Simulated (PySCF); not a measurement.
CHN, charge +1, doublet, geometry from GFN2-xTB (a state made from the parent by changing its charge; the spin is typed, not shown lowest), atoms displaced at random by about 0.08 Å a coordinate.

Here is a job for PySCF.
```python
from pyscf import gto, scf, dft

mol = gto.Mole()
mol.atom = '''
    C     0.04283399   -0.08262194   -0.45113025
    N     0.03761016   -0.07833833    0.76963030
    H     0.18560525    0.06088579   -1.54043769
'''
mol.basis = 'sto-3g'
mol.charge = 1
mol.spin = 1
mol.verbose = 4
mol.build()

mf = dft.UKS(mol)
mf.xc = 'b3lyp'
mf.kernel()
g = mf.nuc_grad_method()
grad = g.kernel()
```

What does this run give for the nuclear repulsion energy, number of basis functions, Mulliken (on the basis functions themselves) charges in atom order?


The nuclear repulsion energy is 22.6690 Eh, the number of basis functions is 11 and the Mulliken (on the basis functions themselves) charges in atom order comes out as C1 0.40, N2 0.26, H3 0.35.

The charges belong to the state on which the SCF converged, which isn't shown to be the lowest.
